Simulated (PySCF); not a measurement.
A species of formula C5H7ClO3Si has this rotational fingerprint, computed with PBE0/pcSseg-1 in PySCF (dipole) on a GFN2-xTB geometry, gas phase:

- Rotational constants: A = 1204, B = 872.9, C = 659.2 MHz
- Dipole components: |μa| = 1.09 D, |μb| = 1.32 D, |μc| = 1.06 D
- Inertial defect: -231.93 u·Å²
- κ: -0.22

Question: Which candidate fits, each taken in the one conformer that was computed?
A. `[CH2:1]=[C:2]([CH:3]=[O:4])[Si@H:5]([Cl:6])[O:7][C:8]([CH3:9])=[O:10]` with C1–C2–C3–O4 171°, C1–C2–Si5–Cl6 -95°, C2–Si5–O7–C8 -41°, Si5–O7–C8–C9 164°
B. `[CH2:1]=[C:2]([CH3:3])[C@@H:4]1[O:5][Si@H:6]([Cl:7])[O:8][C:9]1=[O:10]` with C1–C2–C4–O5 19°
C. `[CH3:1][Si:2]([OH:3])([OH:4])[c:5]1[o:6][cH:7][cH:8][c:9]1[Cl:10]` with C1–Si2–O3–H 67°, C1–Si2–O4–H 165°, C1–Si2–C5–O6 96°
D. `[O:1]=[C:2]1[O:3][CH:4]=[C:5]([SiH2:6][CH2:7][Cl:8])[CH2:9][O:10]1` with C4–C5–Si6–C7 116°, C5–Si6–C7–Cl8 64°, O1–C2–O3–C4 -167°, C2–O3–C4–C5 -17°, C4–C5–C9–O10 23°, C5–C9–O10–C2 -30°

Answer: A. It is C=C(C=O)[Si@H](Cl)OC(C)=O, an asymmetric top, point group C1. The candidates at the same level (rigid rotor, commonest isotopes):

```json
{"SMILES": "C=C(C)[C@@H]1O[Si@H](Cl)OC1=O", "A (MHz)": "1722", "B (MHz)": "751.6", "C (MHz)": "616.6", "μa (D)": "0.85", "μb (D)": "1.35", "μc (D)": "1.78", "Δ (u·Å²)": "-146.28", "point group": "C1", "rotor": "asymmetric top"}
{"SMILES": "C[Si](O)(O)c1occc1Cl", "A (MHz)": "1336", "B (MHz)": "815.2", "C (MHz)": "598.2", "μa (D)": "1.60", "μb (D)": "0.35", "μc (D)": "0.18", "Δ (u·Å²)": "-153.45", "point group": "C1", "rotor": "asymmetric top"}
{"SMILES": "C=C(C=O)[Si@H](Cl)OC(C)=O", "A (MHz)": "1204", "B (MHz)": "872.9", "C (MHz)": "659.2", "μa (D)": "1.09", "μb (D)": "1.32", "μc (D)": "1.06", "Δ (u·Å²)": "-231.93", "point group": "C1", "rotor": "asymmetric top"}
{"SMILES": "O=C1OC=C([SiH2]CCl)CO1", "A (MHz)": "2120", "B (MHz)": "496.4", "C (MHz)": "428.5", "μa (D)": "5.02", "μb (D)": "3.12", "μc (D)": "0.31", "Δ (u·Å²)": "-77.06", "point group": "C1", "rotor": "near-prolate asymmetric top"}
```

`C=C(C)[C@@H]1O[Si@H](Cl)OC1=O` has A 43 % too high; `O=C1OC=C([SiH2]CCl)CO1` has A 76 % too high; `C[Si](O)(O)c1occc1Cl` has A 11 % too high. No structure here is proved a minimum.

Timing: 4 timed runs behind this (PBE0/pcSseg-1 NMR shielding; inputs of 17 atoms) took 54 to 84 s of wall time each, on one thread of Arm Neoverse N1 or Arm Neoverse V1. The hosts were shared with other jobs, which can slow a run.
